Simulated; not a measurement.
Input file:

```yaml
crystal:
  periodic: [false, false, false]
  atoms:
    - { symbol: "N", position_ang: [-0.24983, 1.578519, 0.251362] }
    - { symbol: C, position_ang: [0.319779, 0.256323, 0.325212] }
    - { symbol: B, position_ang: [-0.501013, -1.001851, 0.762776] }
    - { symbol: Si, position_ang: [0.337879, -1.138091, -0.908994] }
    - { symbol: H, position_ang: [0.08642, 2.25933, -0.41717] }
    - { symbol: H, position_ang: [-1.043561, 1.84398, 0.818691] }
    - { symbol: H, position_ang: [1.291276, 0.220553, 0.83128] }
    - { symbol: H, position_ang: [-1.317373, -1.258138, 1.538473] }
    - { symbol: H, position_ang: [-0.460866, -1.100501, -2.083617] }
    - { symbol: H, position_ang: [1.620388, -1.711326, -1.115111] }
basis:
  gaussian: { orbitals: STO-3G }
hamiltonian:
  xc: hf
phonons: {}
```

Run as:

```bash
$ dft run input.yaml --threads 1 --pin off --max-ram 2048MiB --backend cpu --events-out ev --progress --plain --runs-dir out
```

Hardware: 1 thread of Arm Neoverse V1, on a shared host.

Question: Roughly how long does this run take, and how much memory?

Answer: 27 s, with a peak of 0.08 GiB, for 0 ionic steps.
